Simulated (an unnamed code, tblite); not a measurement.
Removing and adding an electron: Au(CO)(vinyl) (C3H3AuO). Charge 0, multiplicity 1. Geometry: B3LYP-D4/def2-SVP. The unnamed code, gas phase; energy differences of separate SCF runs; the oxidised species was run as a doublet alone; the reduced species was run as a doublet alone.

```
atom   x (Å)   y (Å)   z (Å)
 Au1  -0.293  -0.513   0.986
  C2  -1.267  -1.699   2.255
  O3  -1.826  -2.377   2.971
  C4   0.705   0.698  -0.306
  C5   0.455   0.821  -1.621
  H6   1.523   1.309   0.101
  H7  -0.336   0.260  -2.130
  H8   1.039   1.499  -2.257
```

In the def2 sets Au takes a core potential; there is no spin–orbit coupling. The xTB rows come from tblite.

| level | −HOMO (eV) | vertical IE (eV) | −LUMO (eV) | vertical EA (eV) | HOMO–LUMO gap (eV) | IE − EA (eV) | remarks |
| --- | --- | --- | --- | --- | --- | --- | --- |
| GFN2-xTB | 9.73 | 12.81 | 8.64 | 4.59 | 1.09 | 8.22 | – |
| PBE-D4/def2-TZVPD | 6.27 | – | 3.05 | 0.35 | 3.21 | – | HOMO above zero (-1 doublet) |
| r2SCAN-D4/def2-TZVP | 6.39 | 9.17 | 2.85 | – | 3.54 | – | – |
| PBE0-D4/def2-TZVP | 7.18 | 9.18 | 2.11 | – | 5.07 | – | – |

Q: Estimate the rows for GFN1-xTB, PBE-D4/def2-TZVP, r2SCAN-D4/def2-TZVPD, PBE0-D4/def2-TZVPD.

A: 
```json
{"level": "GFN1-xTB", "−HOMO (eV)": "10.66", "vertical IE (eV)": "14.06", "−LUMO (eV)": "8.88", "vertical EA (eV)": "5.47", "HOMO–LUMO gap (eV)": "1.79", "IE − EA (eV)": "8.59", "remarks": "–"}
{"level": "PBE-D4/def2-TZVP", "−HOMO (eV)": "6.23", "vertical IE (eV)": "9.21", "−LUMO (eV)": "3.01", "vertical EA (eV)": "–", "HOMO–LUMO gap (eV)": "3.22", "IE − EA (eV)": "–", "remarks": "–"}
{"level": "r2SCAN-D4/def2-TZVPD", "−HOMO (eV)": "6.41", "vertical IE (eV)": "–", "−LUMO (eV)": "2.89", "vertical EA (eV)": "0.37", "HOMO–LUMO gap (eV)": "3.51", "IE − EA (eV)": "–", "remarks": "HOMO above zero (-1 doublet)"}
{"level": "PBE0-D4/def2-TZVPD", "−HOMO (eV)": "7.21", "vertical IE (eV)": "–", "−LUMO (eV)": "2.15", "vertical EA (eV)": "0.32", "HOMO–LUMO gap (eV)": "5.06", "IE − EA (eV)": "–", "remarks": "HOMO above zero (-1 doublet)"}
```

   A HOMO above zero means that the electron is unbound at that level or that self-interaction error raises the level; the energy of removing that electron tells which. Raw xTB energy differences between charge states are shifted by several eV; the methods need an empirical correction for them.

Wall times with 8 atoms in the input: PBE-D4/def2-TZVP single point in the unnamed code (2 runs), 1.5 to 3.8 s each on 4 threads; PBE-D4/def2-TZVPD single point in the unnamed code (2 runs), 2.5 to 9 s each on 4 threads; PBE0-D4/def2-TZVP single point in the unnamed code (2 runs), 2.9 to 9 s each on 4 threads; PBE0-D4/def2-TZVPD single point in the unnamed code (2 runs), 2.9 to 13 s each on 4 threads; r2SCAN-D4/def2-TZVP single point in the unnamed code (2 runs), 3.2 to 17 s each on 4 threads; r2SCAN-D4/def2-TZVPD single point in the unnamed code (2 runs), 4.2 to 21 s each on 4 threads. They ran on Arm Neoverse V1. The hosts were shared with other jobs. The unnamed code was a development build.
